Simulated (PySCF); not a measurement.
## A survey of ³¹P NMR shifts

Calculated, not measured (PySCF): NMR shieldings at PBE0/pcSseg-1/GIAO, coordinates at the GFN2-xTB level. One computed conformer, rapidly exchanging positions averaged, relativity neglected, gas phase.

Shieldings were converted by a linear fit to measured shifts: ³¹P (scatter 18.1 ppm rms vs H3PO4, solution or neat liquid). Occasional misses reach two or three times the rms, and more in compound classes unlike the fitted ones.

(1) Give the ³¹P shifts of `O=P1(P)C=CCC=C1`, `CC(C)(CC#N)[SiH2]P`.

(2) Match the shifts 297.6, 30.3, -75.3, -242.6 ppm to `CO[Si@@H](P)CCl`, `C[P@@](=O)(O)c1ccc(Cl)cc1`, `[SiH3]/C=P\N1CCCC1`, `C=C[P@@]1(=N[SiH3])C[C@H]1C`.

Results:

(1) 
```
                                               compound                                               environment  δ (ppm)
[O:1]=[P:2]1([PH2:3])[CH:4]=[CH:5][CH2:6][CH:7]=[CH:8]1  P2: phosphorus bonded to 2 C, O, P, in a 6-membered ring     -7.8
[O:1]=[P:2]1([PH2:3])[CH:4]=[CH:5][CH2:6][CH:7]=[CH:8]1                           P3: phosphorus bonded to P, 2 H   -166.7
                                     CC(C)(CC#N)[SiH2]P                              phosphorus bonded to Si, 2 H   -256.7
```

(2) 297.6: [SiH3]/C=P\N1CCCC1 (phosphorus bonded to C, N); 30.3: C[P@@](=O)(O)c1ccc(Cl)cc1 (phosphorus bonded to 2 C, 2 O); -75.3: C=C[P@@]1(=N[SiH3])C[C@H]1C (phosphorus bonded to 3 C, N, in a 3-membered ring); -242.6: CO[Si@@H](P)CCl (phosphorus bonded to Si, 2 H).

Timing: 6 timed runs behind this (PBE0/pcSseg-1 NMR shielding; inputs of 14 to 20 atoms) needed 32 s to 2.5 min of wall time each (median 82 s), on one thread of various Arm Neoverse processors (where recorded). Some hosts were shared, so the times are rough.
